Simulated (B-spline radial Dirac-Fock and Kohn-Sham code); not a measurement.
**The L2-M45M45 Auger spectrum of Lr³⁺**

System: lawrencium as Lr³⁺, configuration [Rn] 5f13 7s1 (an excited configuration).

Calculated with a radial atomic solver, using ΔSCF Dirac-Fock with Breit, self-energy and vacuum polarisation, finite nucleus, configuration average. The two-hole levels come from diagonalising the Coulomb interaction among the jj configurations; intensities are independent-particle Coulomb rates. Kinetic energies are from the vacuum level. Correlation energy is missing from these numbers. Open outer shells are spectators and are not coupled to the holes.

| kinetic energy (eV) | J | leading jj holes (weight) | leading LS term (weight) | intensity (%) |
| --- | --- | --- | --- | --- |
| 18553.3 | 0 | M4M4 (1.00) | ³P0 (0.56) | 1.6 |
| 18588.1 | 2 | M4M4 (1.00) | ³F2 (0.65) | 18.1 |
| 18875.3 | 4 | M4M5 (1.00) | ¹G4 (0.83) | 67.3 |
| 18876.4 | 1 | M4M5 (1.00) | ³P1 (1.00) | 1.0 |
| 18883.1 | 2 | M4M5 (1.00) | ³P2 (0.51) | 1.3 |
| 18897.4 | 3 | M4M5 (1.00) | ³F3 (1.00) | 8.3 |
| 19151.6 | 0 | M5M5 (1.00) | ¹S0 (0.56) | 0.1 |
| 19181.6 | 2 | M5M5 (1.00) | ¹D2 (0.48) | 1.5 |
| 19194.0 | 4 | M5M5 (1.00) | ³F4 (0.83) | 0.8 |

The strongest line, by its leading LS label ¹G4, lies at 18875.3 eV. The mean weight of the leading component is 1.00 in jj and 0.71 in LS coupling, so jj labels describe these levels better.
